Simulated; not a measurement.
Consider the substitution at a C–C bond: `CCCCCCCCCCCC` + `N[SiH](O)O` → `CN[SiH](O)O` + `CCCCCCCCCCC`.

Program: an electronic-structure code. Geometries: PBE0-D4/def2-TZVP. ΔE: electronic, gas phase. CBS: MP2 limit from def2 TZ/QZ plus the TZ coupled-cluster correction, frozen cores. This one scheme is used for every species. DFT in def2-TZVPP. B3LYP here is the variant with VWN-RPA as its local correlation; programs differ in this. Each species was taken in one conformer, which may not be the lowest.

CCSD(T)/CBS gives +0.37 eV.

(1) Another level gave +0.34 eV. Which?
A. MP2/def2-TZVPP
B. ωB97X-V/def2-TZVPP
C. B3LYP/def2-TZVPP
D. PBE0/def2-TZVPP

Largest T1 diagnostic among the species: 0.011.

Results:

(1) B. ωB97X-V 0.34, B3LYP 0.22, MP2/def2-TZVPP 0.40, PBE0 0.27 eV.

The D4 term adds +0.09 eV with B3LYP and +0.07 eV with PBE0; it sums over pairs of atoms, weighted by their polarisabilities, and B3LYP, whose exchange is more repulsive, gets the larger term. In def2-TZVPP, CCSD(T) changes the Hartree–Fock value by +0.20 eV (the triples alone add +0.03 eV) and MP2 changes it by +0.23 eV.

CCSD(T)/CBS has its own doubt, a few kJ/mol and more with outer-core shells, so smaller differences from it don't rank the levels.

Wall times of runs on species here: CCSD(T)/def2-TZVPP single point (4 runs), 2 s to 6.1 min each. They ran on 2 to 11 threads of AMD EPYC 7R13 or Arm Neoverse V1, plus one NVIDIA H100 GPU for 3 of the runs. Shared hosts and GPUs; development build.
